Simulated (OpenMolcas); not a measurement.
## Computed transition rates of Yb V

```
Program             : OpenMolcas
Method              : RASSCF
Basis               : ANO-RCC-VTZP [8s7p5d3f2g1h]
Scalar Hamiltonian  : DKH2, point nucleus
Active space        : 12 electrons in 14 orbitals (RAS2 4f; RAS3 5f, at most 2 electrons)
State averaging     : 2S+1 = 3 even, 18 roots; 2S+1 = 1 even, 14 roots kept (CI in the orbitals of an earlier block)
Spin-orbit coupling : RASSI with atomic mean-field integrals over the reference wave functions, term energies averaged over their components
```

Rates come from the transition moments of the reference wave functions (E1 and E2 in the length form). At fixed line strength A goes as λ^-3 for E1 and M1 and as λ^-5 for E2, so a rate at the computed wavelength can be rescaled to the measured one. Measured vacuum wavelengths follow from level energies in the list in Tchang-Brillet, Wyart, Meftah and Ait Mammar, Atoms 6, 52 (2018). Branching counts decays inside the model space alone, at computed energies, and the table is only a selection of the E2 and M1 lines, drawn from those between levels with measured partners.

```json
{"Upper": "4f12 3F2", "Lower": "4f12 3F3", "Type": "M1", "λ computed (nm)": "6832", "λ measured (nm)": "19800", "Miss in energy %": "+189.8", "A computed (s-1)": "9.64e-02", "A rescaled (s-1)": "3.96e-03", "Branching %": "99.0"}
{"Upper": "4f12 3F3", "Lower": "4f12 3H4 [58 %]", "Type": "M1", "λ computed (nm)": "3341", "λ measured (nm)": "5083", "Miss in energy %": "+52.2", "A computed (s-1)": "2.29e-01", "A rescaled (s-1)": "", "Branching %": "1.2"}
{"Upper": "4f12 3H4 [58 %]", "Lower": "4f12 3H5", "Type": "M1", "λ computed (nm)": "1836", "λ measured (nm)": "2072", "Miss in energy %": "+12.9", "A computed (s-1)": "3.03e+00", "A rescaled (s-1)": "2.11e+00", "Branching %": "31.2"}
{"Upper": "4f12 3F4 [56 %]", "Lower": "4f12 3H6", "Type": "E2", "λ computed (nm)": "1465", "λ measured (nm)": "1636", "Miss in energy %": "+11.7", "A computed (s-1)": "6.04e-05", "A rescaled (s-1)": "3.48e-05", "Branching %": "100.0"}
{"Upper": "4f12 1G4 [56 %]", "Lower": "4f12 3F3", "Type": "M1", "λ computed (nm)": "1441", "λ measured (nm)": "1279", "Miss in energy %": "-11.3", "A computed (s-1)": "7.91e-01", "A rescaled (s-1)": "", "Branching %": "1.6"}
{"Upper": "4f12 3H4 [58 %]", "Lower": "4f12 3F4 [56 %]", "Type": "M1", "λ computed (nm)": "1253", "λ measured (nm)": "1206", "Miss in energy %": "-3.8", "A computed (s-1)": "6.66e+00", "A rescaled (s-1)": "", "Branching %": "68.8"}
{"Upper": "4f12 3H5", "Lower": "4f12 3H6", "Type": "M1", "λ computed (nm)": "1068", "λ measured (nm)": "1044", "Miss in energy %": "-2.3", "A computed (s-1)": "2.19e+01", "A rescaled (s-1)": "2.34e+01", "Branching %": "99.8"}
{"Upper": "4f12 1G4 [56 %]", "Lower": "4f12 3H4 [58 %]", "Type": "M1", "λ computed (nm)": "1007", "λ measured (nm)": "1022", "Miss in energy %": "+1.5", "A computed (s-1)": "9.63e+00", "A rescaled (s-1)": "", "Branching %": "19.0"}
{"Upper": "4f12 3F3", "Lower": "4f12 3F4 [56 %]", "Type": "M1", "λ computed (nm)": "911.4", "λ measured (nm)": "974.6", "Miss in energy %": "+6.9", "A computed (s-1)": "1.92e+01", "A rescaled (s-1)": "1.57e+01", "Branching %": "98.8"}
{"Upper": "4f12 3F2", "Lower": "4f12 3F4 [56 %]", "Type": "E2", "λ computed (nm)": "804.1", "λ measured (nm)": "928.9", "Miss in energy %": "+15.5", "A computed (s-1)": "9.79e-04", "A rescaled (s-1)": "4.76e-04", "Branching %": "1.0"}
{"Upper": "4f12 1G4 [56 %]", "Lower": "4f12 3H5", "Type": "M1", "λ computed (nm)": "650.2", "λ measured (nm)": "684.3", "Miss in energy %": "+5.2", "A computed (s-1)": "3.79e+01", "A rescaled (s-1)": "", "Branching %": "74.9"}
{"Upper": "4f12 1G4 [56 %]", "Lower": "4f12 3F4 [56 %]", "Type": "M1", "λ computed (nm)": "558.3", "λ measured (nm)": "553.1", "Miss in energy %": "-0.9", "A computed (s-1)": "2.30e+00", "A rescaled (s-1)": "", "Branching %": "4.5"}
```

Spin-changing lines and M1 lines between different terms are not rescaled, since their strength hangs on the term gaps too.

The largest correction is for 4f12 3F2 → 4f12 3F3 (M1): 9.64e-02 × (6832 / 19800)^3 = 3.96e-03 s-1, a factor of 0.0411.

A closer look at single computed levels and their measured partners. Energies are in eV, and the miss is computed minus measured.

```json
{"Level": "4f12 3H4", "Measured": "1.7860", "Computed": "1.8358", "Miss": "+0.0498", "Term weight %": "58", "Paired by": "name (listed term from a fit)", "Pair": "firm"}
{"Level": "4f12 3F3", "Measured": "2.0299", "Computed": "2.2069", "Miss": "+0.1770", "Term weight %": "100", "Paired by": "name (listed term from a fit)", "Pair": "firm"}
{"Level": "4f12 3F2", "Measured": "2.0925", "Computed": "2.3884", "Miss": "+0.2959", "Term weight %": "85", "Paired by": "name (listed term from a fit)", "Pair": "firm"}
```

"Name" means that the configuration has one term of that name, and list and calculation one level of it with that J. These measured values were read from a digital text, not a scan. The pairing is firm, so the calculation misses by these amounts.

These are rates of the free ion; in crystals, glasses and complexes forced electric-dipole and non-radiative decay shorten such lifetimes by orders of magnitude. No measured rate stands beside these. Rescaling mends the energy factor alone: line strengths can still be far off where a level mixes with configurations outside the active space, and weak or spin-changing lines hang on small mixing coefficients that depend on the term gaps too, so rescaling need not improve them.

Terms from blocks run as CI alone lack orbitals of their own. Active for correlation alone: 5f; no level in the range computed is led by a configuration that fills it, so any true level of that kind is missing. Computed and measured levels are paired by configuration, term and J, however far they differ. A level stays unpaired where the measured list used here lacks it, where its name finds no single partner or where under 55 % of it is one term. A level without a partner can miss by more than the paired ones, and the real levels can be mixed otherwise than the computed ones. Levels of configurations outside the active space are missing.

The term weight is that of the spin-free term in the level, not the purity of its configuration. A share in square brackets marks a mixed level and gives the weight of the term that names it.

Time and hardware: the OpenMolcas run behind this needed 8.2 min of wall time on one thread of Intel Xeon 6975P-C (Granite Rapids). The command was `OMP_NUM_THREADS=1 MOLCAS_MEM=2816 MOLCAS_PROJECT=a pymolcas a.inp > a.log`. The host was shared, so the time is rough.
